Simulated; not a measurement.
The mean radii <r> (bohr) of the occupied orbitals of an atom or ion are listed with their occupations. All-electron calculation, Dirac Kohn-Sham, PBE, spin-unpolarised, spherical densities, point nucleus. Program: a radial shooting solver on a logarithmic mesh with Libxc functionals.

orbital  occ.      <r>
1s1/2       2  0.01503
2s1/2       2  0.06249
2p1/2       2  0.05102
2p3/2       4  0.06045
3s1/2       2   0.1625
3p1/2       2   0.1532
3p3/2       4   0.1703
3d3/2       4   0.1475
3d5/2       6   0.1526
4s1/2       2   0.3561
4p1/2       2   0.3559
4p3/2       4   0.3909
4d3/2       4   0.3914
4d5/2       6   0.4023
4f5/2       6   0.4015
4f7/2       8   0.4071
5s1/2       2   0.7535
5p1/2       2   0.7878
5p3/2       4   0.8587
5d3/2       4   0.9589
5d5/2       1   0.9813
6s1/2       2    1.469

Name the element and its charge. Open shells, if any, fill j = l - 1/2 first.

Answer. Z = 86, radon, charge +11: Rn11+ in [Xe] 4f14 5d5 6s2. The 1s radius gives Z: for a bare nucleus <r> = (2 gamma + 1)/(2Z) with gamma = sqrt(1 - (Z/c)^2), 0.01487 bohr for Z = 86, and screening makes it slightly larger (0.01503 here). The occupations add up to 75, and the charge is Z minus that.

Timing: the run behind this took 0.14 s (wall time) on one thread (processor not recorded).
